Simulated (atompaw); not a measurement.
## Fr: PAW (atompaw) pseudisation with PBEsol, scalar-relativistic reference atom.

- Element: Fr
- Generator: atompaw 4.2.0.5
- Type: PAW
- Functional: PBEsol
- Relativity: scalar-relativistic
- Frozen core: [Xe] 4f14 5d10
- Valence charge: 9
- Reference configuration: 6s2 6p6 7s1 7p0
- Partial waves: 6s (bound): rc 1.90 bohr; 7s (bound): rc 2.40 bohr; 6p (bound): rc 3.00 bohr; 7p (bound, empty): rc 3.00 bohr; 6d channel at 0.5 Ry: rc 3.00 bohr; 6d channel at 0.8 Ry: rc 3.00 bohr
- Local potential: ultrasoft scheme with l = 3 at 0 Ry, radius 2.70 bohr
- Core correction: smooth core density matched at 3.00 bohr
- Augmentation charge: besselshape compensation charge, radius 1.22 bohr; PAW radius 3.00 bohr; waves and projectors: custom polynom vanderbiltortho

Poles of the logarithmic derivatives, all-electron (AE) and pseudo (PS). s: poles at -1.9, 4.0 (AE) and -1.9, 1.6, 4.3 (PS) Ry. p: poles at -0.3 (AE) and -0.3, 4.5 (PS) Ry. d: poles at 1.9 (AE) and 1.9 (PS) Ry. Test radius 3.00 bohr.

* Cutoffs needed: 15 Ry and 30 Ry (the cutoffs (Ry, on a coarse ladder) from which the occupation-weighted sum of valence levels, in a spherical-Bessel basis at the reference potential, stays within 10 and 1 mRy of its value at 400 Ry)
* Ghost test: no extra level below or beside the all-electron valence levels (s, p, d, f tested) (spherical-Bessel basis up to 400 Ry, 20 bohr box)
* Lowest eigenvalue of the overlap operator: 0.18 (s channel)
* Overlap eigenvalues printed by atompaw (projector basis): 0.37, 0.471, 1.26, 36.7, 1.26e+03, 1.46e+03
* Warning: the pseudo core plus compensation charge is negative at some radii, so no UPF file was written
* Share of each valence orbital outside the PAW sphere: 6s 3 %, 7s 93 %, 6p 16 %, 7p 98 %

Cost: the atompaw run behind this needed 26 s of wall time on one thread (processor not recorded).
